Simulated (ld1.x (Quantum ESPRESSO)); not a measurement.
PBE PAW dataset for Hf (Z = 72), scalar-relativistic all-electron reference.

```json
{
  "Element": "hafnium",
  "Generator": "ld1.x (Quantum ESPRESSO) 7.5",
  "Type": "PAW",
  "Functional": "PBE",
  "Relativity": "scalar-relativistic",
  "Frozen core": "[Kr] 4d10 4f14",
  "Valence charge": "12",
  "Reference configuration": "5s2 5p6 5d2 6s1.5 6p0 (charge +0.5)",
  "Partial waves": "5s (bound): rcut 1.45, rcutus 1.55 bohr; 6s (bound): rcut 1.45, rcutus 1.55 bohr; 5p (bound): rcut 1.75, rcutus 1.95 bohr; 6p (bound, empty): rcut 1.75, rcutus 1.95 bohr; 5d (bound): rcut 1.45, rcutus 1.80 bohr; 5d channel at 2.8 Ry: rcut 1.45, rcutus 1.80 bohr",
  "Local potential": "all-electron potential smoothed inside 1.40 bohr (lloc = -2)",
  "Core correction": "a·sin(br)/r model core inside 1.10 bohr",
  "Augmentation charge": "PSQ, inside the norm-conserving radii"
}
```

All-electron outer shells of the reference configuration (PBE, scalar-relativistic, ld1.x):

```tsv
shell	level (eV)	outermost node (bohr)	outermost maximum (bohr)
4d	-209.96	0.23	0.47
5s	-70.31	0.55	1.01
5p	-38.88	0.60	1.16
4f	-20.13	–	0.45
6s	-7.95	1.36	2.85
5d	-5.81	0.67	1.69
6p	-3.77	1.65	3.80
```

**Question.** Does the generator finish with these settings?

**Answer.** No. ld1.x (Quantum ESPRESSO) 7.5 stopped with "new_paw_hamiltonian: negative rho": the spherical valence density built from the smooth waves and the augmentation charge turned negative at some radius.

Timing: the calculation behind this lasted 0.76 s of wall time on one thread (processor not recorded).
